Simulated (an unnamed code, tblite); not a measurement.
Forces on Cu(en)(CN)2 (C₄H₈CuN₄) at its PBE-D4/def2-SVP geometry. The state is a doublet with charge 0.

The xTB rows come from tblite. No other spin state of charge 0 was run.

GFN1-xTB (tblite), largest force 3.10 eV/Å:

```xyz
17
positions Å, forces eV/Å
Cu    1.303    0.159    0.324    0.618    0.073    0.151
N    -0.603    1.107    0.617   -0.279    0.521    0.591
C    -1.617    0.570   -0.301   -0.216    0.379   -0.335
C    -1.396   -0.938   -0.448   -0.258   -0.443    0.213
N     0.020   -1.179   -0.764    0.153   -0.532   -0.625
H    -0.831    0.941    1.608   -0.125    0.049   -0.753
H    -0.451    2.120    0.528   -0.428   -0.664   -0.118
H    -2.661    0.777    0.022    0.505   -0.079    0.083
H    -1.481    1.064   -1.286    0.020   -0.207    0.414
H    -1.620   -1.443    0.514    0.159    0.229   -0.370
H    -2.095   -1.358   -1.204    0.456    0.196    0.157
H     0.244   -1.012   -1.755   -0.445   -0.120    0.616
H     0.339   -2.135   -0.559   -0.574    0.546   -0.130
C     2.798   -0.939   -0.234    2.114   -1.986   -1.074
N     3.587   -1.715   -0.640   -1.829    1.769    0.927
C     2.076    1.535    1.448    0.869    2.349    1.822
N     2.390    2.445    2.129   -0.741   -2.081   -1.569
```

GFN2-xTB (tblite), largest force 3.44 eV/Å:

```
Cu 1.063 0.128 0.262
N -0.465 0.335 0.307
C -0.094 0.496 -0.188
C -0.058 -0.521 0.146
N -0.181 -0.410 -0.469
H -0.024 -0.049 -0.498
H -0.220 -0.452 -0.101
H 0.440 -0.124 -0.033
H 0.021 -0.258 0.413
H 0.148 0.279 -0.371
H 0.336 0.217 0.227
H -0.264 0.012 0.432
H -0.340 0.389 -0.038
C 2.057 -2.208 -1.165
N -2.269 2.288 1.193
C 0.729 2.545 1.863
N -0.878 -2.670 -1.980
```

BLYP-D4/def2-TZVP (unnamed code), largest force 1.05 eV/Å:

```
Cu 0.105 0.010 0.022
N 0.155 0.402 0.490
C -0.572 0.192 -0.471
C -0.668 -0.351 0.158
N 0.450 -0.323 -0.341
H 0.028 0.029 -0.245
H -0.059 -0.257 -0.008
H 0.337 -0.071 -0.072
H -0.016 -0.143 0.311
H 0.095 0.153 -0.291
H 0.242 0.141 0.218
H -0.085 -0.036 0.237
H -0.114 0.241 -0.034
C 0.729 -0.675 -0.344
N -0.662 0.626 0.317
C 0.316 0.803 0.607
N -0.280 -0.740 -0.553
```

Wall time with 17 atoms in the input: BLYP-D4/def2-TZVP single point in the unnamed code, 13 s on 4 threads, on Arm Neoverse V2. The hosts were shared with other jobs. The unnamed code was a development build.
